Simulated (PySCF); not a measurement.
**Structure from 2D NMR**

Compound of formula C7H13NSi. Correlations simulated from computed shifts and the bond graph:

HSQC (one-bond C–H):
```
  δH     δC
7.04  160.3
5.30  112.8
5.24  112.8
1.84   23.0
1.56   23.0
1.43   21.7
1.34   21.7
1.23    2.1
1.13    2.1
```

COSY cross peaks (H two or three bonds apart, from the bond graph; peaks can be absent where the dihedral angle is near 90°):
```
  δH    δH
7.04  5.30
7.04  5.24
5.30  5.24
4.95  4.49
4.95  1.23
4.95  1.13
4.49  1.23
4.49  1.13
1.84  1.56
1.84  1.23
1.84  1.13
1.56  1.23
1.56  1.13
1.43  1.34
1.23  1.13
```

HMBC (two and three bonds, from the bond graph):
```
  δH                      δC
7.04       112.8, 65.0, 23.0
5.30             160.3, 65.0
5.24             160.3, 65.0
4.95  160.3, 65.0, 23.0, 2.1
4.49  160.3, 65.0, 23.0, 2.1
1.84        160.3, 65.0, 2.1
1.56        160.3, 65.0, 2.1
1.43              65.0, 21.7
1.34              65.0, 21.7
1.23              65.0, 23.0
1.13              65.0, 23.0
```

Carbons without hydrogens: δ 65.0.

Theory: GFN2-xTB geometry, GIAO PBE0/pcSseg-1 shieldings, in PySCF 2.14.0 with density-fitted response routines (equivalent nuclei averaged, relativity neglected, no solvent, single conformer).

Shifts are taken against calculated references (same method and geometry level): TMS for ¹H (σref 31.72), ¹³C (σref 186.93).

Exchangeable hydrogens are left out of these lists.

Which molecule is this?

## Answers

SMILES C=C[C@@]1(N2CC2)CC[SiH2]1.

Atom-mapped SMILES (the numbers label the heavy atoms): `[CH2:1]=[CH:2][C@@:3]1([N:4]2[CH2:5][CH2:6]2)[CH2:7][CH2:8][SiH2:9]1`. Each H is labelled by its parent atom. Ha(C1) is cis to C3; Ha(C7), Ha(C8), Ha(Si9) are pro-R; Hb(C7), Hb(C8), Hb(Si9) are pro-S; Hb(C1) is trans to C3.

- δC 160.3 is C2, an alkene CH (δH 7.04).
- δC 112.8 is C1, a terminal =CH2 carbon (δH 5.24, 5.30).
- δC 65.0 is C3, an allylic fully substituted sp3 carbon bonded to N and Si.
- δC 23.0 is C7, an sp3 CH2 in a ring (δH 1.84, 1.56).
- δC 21.7 is C5/C6, an aziridine ring carbon (δH 1.34, 1.43).
- δC 2.1 is C8, an sp3 CH2 bonded to Si (δH 1.23, 1.13).
- HMBC from δH 7.04 reaches the proton-free carbon C3.
- HMBC from δH 5.30 reaches the proton-free carbon C3.
- HMBC from δH 5.24 reaches the proton-free carbon C3.
- HMBC from δH 4.95 reaches the proton-free carbon C3.
- COSY links 7.04–5.30, 7.04–5.24, 5.30–5.24, 4.95–4.49, 4.95–1.23, 4.95–1.13.

The data come from this structure; uniqueness wasn't tested.

Shifts are as computed. Against solution values, carbons near 30 ppm lie about +3 ppm off and those near 130 ppm about +5 ppm. Of 1211 compounds with measured shifts, 218 miss one by over three times the rms of a fit or turn the order of signals round; such compounds aren't used in these exercises.

Cost: the PBE0/pcSseg-1 NMR shielding run behind this (22 atoms in its input) took 1.7 min on one thread of Arm Neoverse N1, with a peak memory of 1.1 GiB. The host was shared with other jobs, which can slow a run.
